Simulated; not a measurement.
Input:

```yaml
crystal:
  periodic: [false, false, false]
  atoms:
    - { symbol: Zr, position_ang: [-0.136028, -0.146203, 0.212707] }
    - { symbol: "N", position_ang: [-0.11281, -0.006252, 2.372335] }
    - { symbol: H, position_ang: [-0.870945, 0.39189, 2.939684] }
    - { symbol: H, position_ang: [0.465873, -0.594936, 2.982669] }
    - { symbol: O, position_ang: [1.738282, -0.257653, -0.328427] }
    - { symbol: H, position_ang: [2.38526, -0.690128, -0.905193] }
    - { symbol: F, position_ang: [-1.199163, 1.249708, -0.57483] }
    - { symbol: O, position_ang: [-0.984014, -1.781216, -0.335121] }
    - { symbol: H, position_ang: [-1.426733, -2.63251, -0.443787] }
    - { symbol: O, position_ang: [1.624771, 2.371648, 1.294911] }
    - { symbol: H, position_ang: [2.229437, 1.748889, 0.843212] }
    - { symbol: H, position_ang: [1.21197, 1.777663, 1.97904] }
basis:
  gaussian: { orbitals: def2-SVP }
hamiltonian:
  xc: pbe
  dispersion: d4
relax:
  f_tol: 0.03
  max_steps: 50
```

Run as:

```bash
$ dft run input.yaml --threads 4 --pin off --max-ram 5120MiB --backend cpu --events-out ev --progress --plain --runs-dir out
```

Hardware: 4 threads of Arm Neoverse V1 (shared host).

Question: Roughly how long does this run take, and how much memory?

Answer: 26 s, with a peak of 0.19 GiB, for 12 ionic steps.
